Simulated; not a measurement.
The numbers below are computed, except where a source is named.
Species: the cerium ion Ce4+. Configuration: [Kr] 4d10 5s1.5 5p6 4f0.5 (fractional occupations, a model configuration).

Code: a radial shooting solver on a logarithmic mesh with Libxc functionals. Model: Dirac Kohn-Sham, PBEsol, spin-unpolarised, spherical densities, finite nucleus; open shells fill j = l - 1/2 first; Fermi nuclear charge, rms radius 4.8771 fm.

Energy parts (Ry):
| part | energy |
|---|---|
| total | -17716.1855 |
| kinetic | 19004.3394 |
| electron-nucleus | -42994.3109 |
| Hartree | 6684.4606 |
| exchange-correlation | -410.6746 |

Orbitals (lengths in bohr, moments of r in powers of bohr; <r^-3> diverges for s and p1/2; r(90%) holds 90 % of the orbital's charge):
orbital,occ.,eigenvalue (Ry),r(90%),<r^-3>,<r>,<1/r>
1s1/2,2,-2958.671,0.0443,-,0.02458,63.32
2s1/2,2,-476.1717,0.163,-,0.1048,14.93
2p1/2,2,-449.8209,0.145,-,0.08797,14.91
2p3/2,4,-417.0222,0.153,7083,0.09417,13.51
3s1/2,2,-104.9855,0.409,-,0.2784,5.385
3p1/2,2,-93.81793,0.403,-,0.2682,5.300
3p3/2,4,-87.37380,0.420,1429,0.2804,4.949
3d3/2,4,-67.82120,0.394,234.3,0.2514,4.815
3d5/2,6,-66.43705,0.399,213.1,0.2552,4.726
4s1/2,2,-23.67162,0.914,-,0.6364,2.238
4p1/2,2,-19.51807,0.952,-,0.6547,2.136
4p3/2,4,-18.12231,0.991,310.6,0.6817,2.021
4d3/2,4,-11.29117,1.10,42.49,0.7346,1.807
4d5/2,6,-11.04509,1.12,38.29,0.7440,1.779
4f5/2,0.5,-3.34867,1.64,4.850,0.9845,1.295
4f7/2,0,-3.32092,1.65,4.733,0.9914,1.286
5s1/2,1.5,-5.74117,2.09,-,1.467,0.9094
5p1/2,2,-4.53762,2.31,-,1.608,0.8213
5p3/2,4,-4.30240,2.40,52.38,1.672,0.7840

The highest occupied level is 4f5/2 at -45.561 eV. The electron density at the nucleus is 3.823e+05 e/bohr^3. Summed over all electrons, <r^2> = 34.46 bohr^2, which gives a Langevin (diamagnetic) susceptibility term of -27.3 x 10^-6 cm^3/mol. The density falls to 0.001 e/bohr^3 at r = 3.31 bohr.

The calculation behind this took 0.18 s of wall time on one thread of Arm Neoverse N1. The host was shared, so the time is rough.
